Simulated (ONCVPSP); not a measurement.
# Po: ONCV pseudisation with PBE, scalar-relativistic reference atom.

```
Element                 : Po (Z = 84)
Generator               : ONCVPSP 4.0.1
Type                    : optimised norm-conserving Vanderbilt (ONCV)
Functional              : PBE
Relativity              : scalar-relativistic
Frozen core             : [Xe] 4f14
Valence charge          : 16
Reference configuration : 5d10 6s1.5 6p4.5
Partial waves           : 6s: rc 1.75 bohr, ncon 5, nbas 8, qcut 4.1 1/bohr, 1 projector; 6p: rc 2.10 bohr, ncon 4, nbas 8, qcut 3.2 1/bohr, 1 projector; 5d: rc 1.70 bohr, ncon 3, nbas 7, qcut 7.7 1/bohr, 1 projector; f scattering state at 0.43 Ha: rc 2.00 bohr, ncon 4, nbas 7, qcut 5.4 1/bohr, 2 projectors, debl 3.7 Ha
Local potential         : polynomial inside 1.55 bohr (lpopt 4, dvloc0 0 Ha)
Core correction         : Teter function, fcfact 3.75, rcfact 1.65
```

All-electron outer shells of the reference configuration (PBE, scalar-relativistic, ld1.x):

```csv
shell,level (eV),outermost node (bohr),outermost maximum (bohr)
5s,-172.77,0.43,0.76
5p,-107.05,0.47,0.83
5d,-34.03,0.50,0.99
6s,-17.41,0.96,1.79
6p,-5.95,1.11,2.30
```

Results:

- Cutoffs needed: 46 Ha and 56 Ha (the cutoffs (Ha) at which the residual kinetic energy of the hardest occupied pseudo-wave falls to 1 and 0.1 mHa per electron)
- Ghost test: ghosts flagged at negative energy: s at -26.0 eV; GHOST(+) flagged for p at 20.6 eV; a true bound ghost makes a file unfit for plane-wave use
- Largest excitation error: -13 meV (all-electron minus pseudo) for 5d10 6s2 6p2, out of 4 test configurations
- rms error of d²Exc/dni dnj: 3.92 mHa without and 1.00 mHa with the model core

Generation and tests took about 7 s on one core of a shared server CPU.
